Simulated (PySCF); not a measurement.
**MP2, SCS-MP2 and SOS-MP2 from spin components**

System: C$_{4}$H$_{5}$, charge +1, singlet, geometry from GFN2-xTB (a state made from the parent by changing its charge). Level: MP2/6-31G run with PySCF. Sums are taken with unrounded values, so a last digit can differ.

PySCF was given this input:
```python
from pyscf import gto, scf, mp

mol = gto.Mole()
mol.atom = '''
    C    -1.728995    0.636489   -0.054494
    C    -0.576655    0.187998    0.185136
    C     0.669524   -0.300407    0.472681
    C     1.591701   -0.520324   -0.499252
    H    -2.595569    0.016892   -0.270787
    H    -1.984917    1.692840   -0.070609
    H     0.893417   -0.506518    1.515307
    H     1.381736   -0.319412   -1.540836
    H     2.571881   -0.906340   -0.257496
'''
mol.basis = '6-31g'
mol.charge = 1
mol.spin = 0
mol.verbose = 4
mol.build()

mf = scf.RHF(mol)
mf.kernel()

pt = mp.MP2(mf)
pt.kernel()
print('E(MP2) = %.10f' % pt.e_tot)
```

It gave an SCF energy of -153.979273 Eh, a same-spin correlation energy of -0.076032 Eh and an opposite-spin one of -0.256320 Eh.

### Question
Work out the MP2, SCS-MP2 (6/5 and 1/3) and SOS-MP2 (1.3 and 0) correlation and total energies.

### Answer
MP2: -0.256320 + (-0.076032) = -0.332352 Eh, total -154.311625 Eh, as the program printed. SCS-MP2: 1.2 × (-0.256320) + (-0.076032)/3 = -0.332928 Eh, total -154.312201 Eh. SOS-MP2: 1.3 × (-0.256320) = -0.333215 Eh, total -154.312488 Eh. Opposite spins carry 77 % of the MP2 correlation; same-spin pairs are already kept apart by exchange.
